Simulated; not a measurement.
Species: At I. Configuration: [Hg] 6p5. All-electron calculation, Dirac Kohn-Sham, PBEsol, spin-unpolarised, spherical densities, point nucleus; open shells are shared between the two j in proportion to 2j + 1; speed of light set to 411.108 atomic units (3 times the physical value, a model run). Program: a radial shooting solver on a logarithmic mesh with Libxc functionals.

Unscreened Slater integrals over Kohn-Sham orbitals (hartree). Large and small components are both included.

| integral | value |
|---|---|
| F0(6p3/2,6p3/2) | 0.33645 |
| F2(6p3/2,6p3/2) | 0.18045 |
| F0(6p3/2,6p1/2) | 0.33864 |
| G2(6p3/2,6p1/2) | 0.18160 |
| F0(6p3/2,6s1/2) | 0.36813 |
| G1(6p3/2,6s1/2) | 0.24052 |
| F0(6p3/2,5d5/2) | 0.42187 |
| F2(6p3/2,5d5/2) | 0.12039 |
| G1(6p3/2,5d5/2) | 0.035460 |
| G3(6p3/2,5d5/2) | 0.032701 |
| F0(6p1/2,6p1/2) | 0.34089 |
| F0(6p1/2,6s1/2) | 0.37114 |
| G1(6p1/2,6s1/2) | 0.24502 |
| F0(6p1/2,5d5/2) | 0.42678 |
| G3(6p1/2,5d5/2) | 0.034141 |
| F0(6s1/2,6s1/2) | 0.41301 |
| F0(6s1/2,5d5/2) | 0.50146 |
| G2(6s1/2,5d5/2) | 0.065411 |
| F0(5d5/2,5d5/2) | 0.81211 |
| F2(5d5/2,5d5/2) | 0.42874 |
| F4(5d5/2,5d5/2) | 0.28911 |

Run time: the calculation behind this needed 0.21 s of wall time on one thread (processor not recorded).
